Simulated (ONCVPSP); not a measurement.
# Cutoff test, Fm, ONCV

ONCVPSP 4.0.1 input, shortened (lines: element, Z, core and valence counts, functional; n l f; lmax; l rc ep ncon nbas qcut; lloc lpopt rc5 dvloc0; l nproj debl; icmod fcfact rcfact), LDA (Perdew-Wang 92), scalar-relativistic:

```
  Fm 100.00   14    4  -001012      upf
    1    0    2.00
    2    0    2.00
    2    1    6.00
    3    0    2.00
    3    1    6.00
    3    2   10.00
    4    0    2.00
    4    1    6.00
    4    2   10.00
    4    3   14.00
    5    0    2.00
    5    1    6.00
    5    2   10.00
    5    3   11.00
    6    0    2.00
    6    1    6.00
    6    2    1.00
    7    0    2.00
    2
    0    2.10    0.00    4    7    5.60
    1    2.05    0.00    3    7    8.60
    2    3.55    0.00    4    9    3.50
    4    4    1.60    6.00
    0    2    1.70
    1    1    3.80
    2    2    3.40
    2    0.45    0.65
```

For each optimised wave give the share of its norm inside rc, the residual kinetic energy above qcut (Ha) and the cutoffs (Ha) for errors of 10, 1, 0.1 and 0.01 mHa per electron.

| wave | norm inside rc | residual KE | 10 mHa | 1 mHa | 0.1 mHa | 0.01 mHa |
| --- | --- | --- | --- | --- | --- | --- |
| 6s | 0.971 | 1.1e-05 | 8.4 | 11.5 | 13.8 | 17.3 |
| 7s | 0.083 | 2.3e-05 | 6.4 | 11.2 | 14.0 | 20.6 |
| 6p | 0.828 | 5.2e-09 | 16.0 | 21.4 | 25.4 | 29.0 |
| 6d | 0.681 | 3.6e-05 | 3.6 | 4.8 | 5.7 | 12.4 |
| d projector 2 | 0.218 | 1.0e-02 | 6.2 | 15.2 | 29.9 | 37.0 |

The occupied waves need 21 Ha and 25 Ha for 1 and 0.1 mHa. 1 of 4 tests not solved or not reliable.

Timing: the ONCVPSP run behind this took 4.7 s of wall time on one thread (processor not recorded).
